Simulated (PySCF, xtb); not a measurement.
Si(H)2(OMe)2 (C2H8O2Si), SMILES CO[SiH2]OC. The values are those of a single conformer.

Harmonic wavenumbers (cm⁻¹) from GFN2-xTB in xtb at its own minimum, in rising order: 66, 80, 95, 120, 173, 220, 331, 584, 622, 726, 766, 805, 832, 1129, 1137, 1140, 1142, 1161, 1175, 1411, 1419, 1481, 1482, 1486, 1490, 2202, 2331, 2945, 2946, 2960, 2967, 2983, 2988.

### Question
What does PBE-D3(BJ)/def2-SVP run with PySCF give at its own minimum? (Estimate from the structure and the level; the computed values follow.)

### Answer
60, 76, 101, 112, 208, 238, 322, 663, 703, 761, 780, 886, 906, 1112, 1123, 1137, 1137, 1174, 1178, 1415, 1420, 1423, 1425, 1426, 1433, 2122, 2250, 2908, 2912, 2982, 2984, 3031, 3032. Paired by order, the mean absolute difference is 33 cm⁻¹ and the zero-point energies are 62.0 and 62.1 kcal/mol.
